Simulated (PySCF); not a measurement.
C$_{2}$H$_{7}$B, singlet, geometry from GFN2-xTB; B3LYP/6-31+G*, IEF-PCM(water) run with PySCF.

This input is right and runs as meant.

PySCF was given this input:
```python
from pyscf import gto, scf, dft, solvent

mol = gto.M(
    atom='''
B    -0.32960737   -0.46433755    0.02902187
H    -1.00848811   -1.42071734    0.08879719
C     1.10491209   -0.50218458    0.66878393
H     1.11827030   -1.00161341    1.63596923
H     1.57301423    0.47277188    0.78160674
H     1.75461731   -1.09513994    0.02283895
C    -0.87862326    0.82097116   -0.68870862
H    -1.61438174    1.29269815   -0.03518667
H    -1.41022015    0.59032624   -1.61026310
H    -0.12250801    1.57064274   -0.90932353
''',
    basis='6-31+g*',
    verbose=3,
)

mf = dft.RKS(mol)
mf.xc = 'b3lyp'
mf = mf.PCM()
mf.with_solvent.method = 'IEF-PCM'
mf.with_solvent.eps = 78.3553
mf.kernel()
```

It converges to -105.28242 Eh.

Edit:
```diff
 mf.with_solvent.method = 'IEF-PCM'
-mf.with_solvent.eps = 78.3553
+mf.with_solvent.eps = 'water'
 mf.kernel()
```

**Question.** Predict the outcome of the edited job.

**Answer.** Eps was given the solvent's name. The run stops with an error: `TypeError: unsupported operand type(s) for -: 'str' and 'float'`.

Edit:
```diff
 mf.with_solvent.method = 'IEF-PCM'
-mf.with_solvent.eps = 78.3553
+mf.with_solvent.eps = 1.78
 mf.kernel()
```

**Question.** What happens when this is run?

**Answer.** The optical dielectric constant of water was typed for the static one. The run ends without an error, but with the wrong result: -105.28158 Eh against -105.28242 Eh for the correct input (0.530 kcal/mol).
